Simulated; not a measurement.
All-electron atom: the darmstadtium ion Ds0.5+ in [Rn] 5f14 6d(up 5, down 3.5) 7s1 (fractional occupations, a model configuration). Method: scalar-relativistic Kohn-Sham, LDA (Slater exchange, Perdew-Wang correlation), spin-polarised, spherical densities, point nucleus; open shells are filled with parallel spins first (spin-orbit coupling, left out, can overturn this in heavy ions); computed with a radial shooting solver on a logarithmic mesh with Libxc functionals.

Unscreened Slater integrals over Kohn-Sham orbitals (eV). They are taken over the spin-up orbitals.

F0(6d,6d): 13.118
F2(6d,6d): 6.8456
F4(6d,6d): 4.5323
F0(6d,7s): 10.875
G2(6d,7s): 4.0317
F0(6d,6p): 15.419
F2(6d,6p): 7.3050
G1(6d,6p): 8.0288
G3(6d,6p): 5.0331
F0(6d,5f): 16.683
F2(6d,5f): 4.7261
F4(6d,5f): 2.3106
G1(6d,5f): 1.6214
G3(6d,5f): 1.4335
G5(6d,5f): 1.1493
F0(7s,7s): 9.7215
F0(7s,6p): 11.873
G1(7s,6p): 1.3469
F0(7s,5f): 12.436
G3(7s,5f): 0.50714
F0(6p,6p): 19.913
F2(6p,6p): 10.896
F0(6p,5f): 23.355
F2(6p,5f): 9.4669
G2(6p,5f): 4.6815
G4(6p,5f): 3.7053
F0(5f,5f): 32.635
F2(5f,5f): 16.594
F4(5f,5f): 11.047
F6(5f,5f): 8.2024

Derived for the open shells (J is the average intra-shell exchange parameter used in DFT+U). 6d: Racah B = F2/49 - 5 F4/441 = 0.08832 eV, C = 35 F4/441 = 0.3597 eV, C/B = 4.07, F4/F2 = 0.662, J = (F2 + F4)/14 = 0.8127 eV.

The calculation behind this took 0.4 s of wall time on one thread (processor not recorded).
